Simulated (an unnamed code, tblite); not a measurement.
Cost and result up the ladder for (Et2Ga-mu-NMe2)2 (C12H32Ga2N2) (48 atoms). The state is a singlet with charge 0. Geometry: r2SCAN-D4/def2-SVP.

```xyz
48

Ga   -0.0924   -1.4290   -0.1502
C    -1.2232   -2.7297    0.8403
C    -0.4090   -3.8224    1.5429
C     1.3302   -2.0563   -1.3879
C     0.8488   -3.1215   -2.3800
N    -1.2409    0.0147   -1.0166
C    -2.6435   -0.0390   -0.5949
C    -1.1650    0.0596   -2.4786
Ga   -0.1754    1.4814   -0.0767
C    -1.3864    2.6252    1.0113
C    -0.6764    3.6747    1.8747
C     1.1711    2.1814   -1.3630
C     2.1191    3.2523   -0.8114
N     0.6649    0.0162    1.0770
C     2.1284    0.0430    1.1337
C     0.1176   -0.0471    2.4345
H    -1.8724   -2.2115    1.5687
H    -1.9154   -3.1922    0.1111
H    -1.0461   -4.5688    2.0507
H     0.2299   -4.3744    0.8325
H     0.2641   -3.4029    2.3106
H     2.1472   -2.4699   -0.7668
H     1.7809   -1.2043   -1.9295
H     0.4081   -3.9899   -1.8611
H     0.0703   -2.7296   -3.0565
H     1.6630   -3.5074   -3.0192
H    -3.2035    0.8524   -0.9370
H    -2.7175   -0.0809    0.5019
H    -3.1529   -0.9337   -1.0009
H    -1.6569    0.9657   -2.8822
H    -0.1168    0.0663   -2.8106
H    -1.6637   -0.8174   -2.9342
H    -2.0850    3.1279    0.3159
H    -2.0243    1.9858    1.6479
H    -0.0899    4.3785    1.2618
H    -1.3832    4.2794    2.4709
H     0.0291    3.2145    2.5879
H     0.6143    2.5913   -2.2268
H     1.7539    1.3355   -1.7729
H     2.7041    2.8839    0.0484
H     2.8460    3.6022   -1.5663
H     1.5681    4.1409   -0.4620
H     2.4932    0.9093    1.7182
H     2.5525    0.1115    0.1215
H     2.5319   -0.8713    1.6105
H     0.4587   -0.9559    2.9662
H    -0.9817   -0.0672    2.4097
H     0.4257    0.8288    3.0364
```

The unnamed code on 2 threads of AMD EPYC 7R13 on a shared host and a share (18 GiB) of an NVIDIA H100 80GB HBM3; xTB runs through tblite. Times are rough, summed over both states, and most runs start from the orbitals of an earlier one. PBE0-D4/def2-TZVP serves as the yardstick here, not as an exact answer. The other state is a triplet.

The xTB rows come from tblite. Single mean-field runs in def2-TZVP are fitted with def2-universal-jkfit.

xTB has no spin-polarisation term.

```json
{"level": "GFN2-xTB", "functions": "106"}
{"level": "GFN1-xTB", "functions": "138"}
{"level": "r2SCAN-D4/def2-TZVP", "functions": "722", "wall time": "42 s"}
{"level": "PBE0-D4/def2-TZVP", "functions": "722", "wall time": "43 s"}
{"level": "PBE-D4/def2-TZVP (with forces)", "functions": "722", "wall time": "53 s"}
```

(1) Estimate what each level gives for the vertical triplet (eV).

Answers

(1) 
```tsv
level	vertical triplet (eV)	difference from PBE0-D4/def2-TZVP (eV)
GFN2-xTB	6.05	0.28
GFN1-xTB	5.77	0.00
r2SCAN-D4/def2-TZVP	5.39	-0.39
PBE0-D4/def2-TZVP	5.77	0.00
PBE-D4/def2-TZVP (with forces)	5.03	-0.75
```
